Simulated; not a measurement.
Cost and result up the ladder for trans-PtH2(PMe2H)2 (C₄H₁₆P₂Pt) (23 atoms). Charge 0, multiplicity 1. Geometry: PBE0-D4/def2-SVP.

```xyz
23

Pt   -0.0192    0.0308   -0.0093
H     0.0650    0.3625    1.6104
P     1.9070    1.2103   -0.1873
C     1.7993    2.9567    0.3458
C     3.3138    0.5440    0.7731
H     2.5082    1.3611   -1.4659
H     1.0446    3.4740   -0.2632
H     2.7667    3.4718    0.2490
H     1.4661    2.9743    1.3933
H     3.0168    0.5030    1.8308
H     3.5277   -0.4802    0.4365
H     4.2150    1.1649    0.6581
H    -0.1035   -0.2998   -1.6290
P    -1.9346   -1.1650    0.1756
C    -3.3207   -0.6040   -0.8775
C    -1.7659   -2.9408   -0.2300
H    -2.5790   -1.2419    1.4396
H    -3.5679    0.4366   -0.6244
H    -4.2121   -1.2360   -0.7479
H    -2.9866   -0.6320   -1.9245
H    -1.3912   -3.0228   -1.2604
H    -1.0250   -3.3955    0.4425
H    -2.7246   -3.4722   -0.1352
```

The program on 4 threads of Arm Neoverse N1 on a shared host. Times are rough, and most runs start from the orbitals of an earlier one. PBE0-D4/def2-TZVPD serves as the yardstick here, not as an exact answer. Differences are given only for rows in sets of like size (and for xTB, whose basis is part of the method), since another set adds its own error. Binding counts from free atoms at the same level (Pt triplet, H doublet, P quartet, C triplet; other spins of the atoms weren't run), without zero-point energy or a counterpoise term.

In the def2 sets Pt takes a core potential; there is no spin–orbit coupling. Correlated methods freeze 14 core orbitals; core or outer-core shells of Pt are correlated, in sets that lack core-valence functions.

Correlated methods converge slowly with the basis.

```tsv
level	functions	wall time	binding energy per atom (eV)	difference from PBE0-D4/def2-TZVPD (eV)	remarks
PBE-D4/def2-SVP	204	5.5 s	3.66	–	–
PBE-D4/def2-TZVP	334	9 s	3.67	0.04	–
revPBE-D4/def2-TZVP	334	9 s	3.61	-0.02	–
PBE0-D4/def2-SVP	204	9 s	3.61	–	–
PBE-D4/def2-TZVPD	421	17 s	3.68	0.04	–
r2SCAN-D4/def2-TZVP	334	19 s	3.64	0.01	–
MP2/def2-TZVP	334	19 s	3.52	-0.11	test for broken spin undecided
r2SCANh-D4/def2-TZVP	334	25 s	3.63	0.00	–
PBE0-D4/def2-TZVP (with forces)	334	27 s	3.63	0.00	–
PBE0-D4/def2-TZVPD	421	28 s	3.63	0.00	–
r2SCAN-D4/def2-TZVPD	421	30 s	3.65	0.01	–
```
